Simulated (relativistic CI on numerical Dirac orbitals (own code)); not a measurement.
**U⁴⁺: M4,5 absorption edge**

Computed with this model: Dirac-Coulomb-Breit CI, KLI orbitals optimised for each configuration, model QED (radiative potential, 1s self-energy scaled to tabulated hydrogen-like ionisation energies), valence Slater integrals scaled by 0.8, multiplet model of core-to-valence dipole absorption; configurations [Rn] 5f2 → [Ar] 3d9 4s2 4p6 4d10 4f14 5s2 5p6 5d10 5f3 6s2 6p6; 10 K; Lorentzian 4.5 eV and Gaussian 0.5 eV FWHM. Energies are those of the free ion, without screening or charge transfer. The branching ratio is the share of the lower-energy edge in the whole absorption, uncertain by about 0.02 where the edges overlap. S is read from ⟨S²⟩ = S(S + 1).

Computed curve for free ion, scaled to 100 at the maximum (points under 2 are left out and the grid is thinned):

Energy (eV), Intensity and a bar:
```
   3539.5        2.0 
   3540.5        2.3 
   3541.5        2.6 
   3542.5        3.0 
   3543.0        3.2 
   3544.0        3.8 #
   3545.0        4.5 #
   3546.0        5.4 #
   3547.0        6.6 #
   3548.0        8.3 ##
   3549.0       10.6 ###
   3550.0       14.1 ####
   3550.5       16.6 ####
   3551.5       23.3 #######
   3552.5       34.0 ##########
   3553.5       49.8 ###############
   3554.5       71.5 #####################
   3555.5       93.8 ############################
   3556.5       99.5 ##############################
   3557.0       92.1 ############################
   3558.0       66.8 ####################
   3559.0       44.0 #############
   3560.0       29.2 ########
   3561.0       20.2 ######
   3562.0       14.6 ####
   3563.0       10.9 ###
   3563.5        9.6 ##
   3564.5        7.6 ##
   3565.5        6.1 #
   3566.5        5.0 #
   3567.5        4.2 #
   3568.5        3.6 
   3569.5        3.1 
   3570.5        2.7 
   3571.0        2.5 
   3572.0        2.2 
   3719.5        2.1 
   3720.5        2.6 
   3721.5        3.2 
   3722.5        4.0 #
   3723.5        5.3 #
   3724.0        6.1 #
   3725.0        8.4 ##
   3726.0       12.2 ###
   3727.0       18.3 #####
   3728.0       27.2 ########
   3729.0       36.3 ###########
   3730.0       39.9 ############
   3730.5       39.1 ###########
   3731.5       33.3 ##########
   3732.5       25.1 #######
   3733.5       17.6 #####
   3734.5       12.2 ###
   3735.5        8.6 ##
   3736.5        6.3 #
   3737.5        4.8 #
   3738.0        4.2 #
   3739.0        3.3 
   3740.0        2.6 
   3741.0        2.2
```

The ground state has S = 0.93, and the centroid lies at 3609.25 eV.
